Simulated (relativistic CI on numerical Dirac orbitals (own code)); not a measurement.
**One change at a time: Ts⁴⁸⁺**

Base calculation: Dirac-Coulomb-Breit CI, separate exchange-only KLI orbitals for each configuration, QED by a radiative potential, unscaled Slater integrals.

Configurations in the expansion (outside the closed core [Kr] 4d10 4f14): 5s2.5p6.5d, 5s2.5p6.5f, 5s2.5p5.5d2, 5s2.5p6.5g, 5s2.5p6.6s, 5s2.5p5.5d.5f, 5s.5p6.5d2, 5s2.5p5.5d.5g, 5s2.5p6.6p, 5s.5p6.5d.5f, 5s2.5p5.5d.6s, 5s2.5p6.6d, 5s.5p6.5d.5g, 5s2.5p6.6f, 5s2.5p5.5d.6p, 5s2.5p6.7s, 5s2.5p6.6g, 5s2.5p6.7p, 5s.5p6.5f.6s, 5s2.5p5.5d.6d, 5p6.5d3, 5p5.5d4, 5p5.5d3.5f, 5p6.5d.5f2, 5p6.5f3, 5p5.5d2.5f2, 5p6.5f2.5g, 5p6.5f2.6s, 5p5.5d.5f3, 5s.5p6.5f2, 5s.5p5.5f3. Double excitations out of closed p, d and f shells are left out; levels of such configurations are missing from the list, as are those of other unlisted configurations, and high levels can miss mixing partners. These lack a partner that the ground configuration has and come out too high: 5s2.5p5.5d.5g, 5s2.5p5.5d.6s, 5s2.5p5.5d.6p, 5s2.5p5.5d.6d, 5s2.5p6.6p.

Variants: (1) valence Slater integrals scaled by 0.9; (2) configuration mixing switched off; (3) one mean potential for all configurations. Shifts of the energy above 5s2.5p6.5d 2D_3/2, in eV, for the lowest level and the first level of each name with at least 55 % of one term (blank where a level changes its place among those of its configuration and J or its character, or is not in the variant):

```
               Level     Base    Δ(1)    Δ(2)    Δ(3)
   5s2.5p6.5d 2D_3/2    0.000   0.000   0.000   0.000
   5s2.5p6.5d 2D_5/2   54.768  +0.007  -0.021  -0.003
 5s2.5p5.5d2 4D°_1/2  182.912  +0.541  -1.580  -0.266
 5s2.5p5.5d2 4G°_9/2  235.727  +0.592  -1.254  -0.259
5s2.5p5.5d2 2H°_11/2  239.979  +0.185  -1.140  -0.259
 5s2.5p5.5d2 2G°_9/2  247.578  -0.594  -1.386  -0.260
 5s2.5p5.5d2 2F°_5/2  255.750  -0.602  +6.622  -0.249
 5s2.5p5.5d2 2P°_1/2  266.196  -2.551  -1.177  -0.257
5s2.5p5.5d2 4G°_11/2  290.101  +0.625  -1.177  -0.251
  5s2.5p6.5f 2F°_5/2  299.892  -1.611  -7.449  -0.215
   5s2.5p6.6s 2S_1/2  397.760  -0.013  -0.230  -0.430
5s2.5p5.5d.5f 4G_5/2  460.365  +1.689  -1.573  -0.465
  5s2.5p6.6p 2P°_1/2  461.505  +0.007  -0.061  -0.517
5s2.5p5.5d.5f 4D_1/2  471.477  +0.601  -1.445  -0.466
```

At this charge energies of transitions that change n are usually good to better than 1 %, and those within a shell (Δn = 0) to a few per cent.

Ionisation energy from the two ground configurations alone: base 1960.48 eV.

LS names give the leading component of a level, which can be under half, so a name can repeat, a term be missing and a line seem to break the LS rules.

Timing: 4 timed runs behind this took 9.1 to 10 s of wall time each, on one thread of Intel Xeon 6975P-C (Granite Rapids). The hosts were shared, so the times are rough.
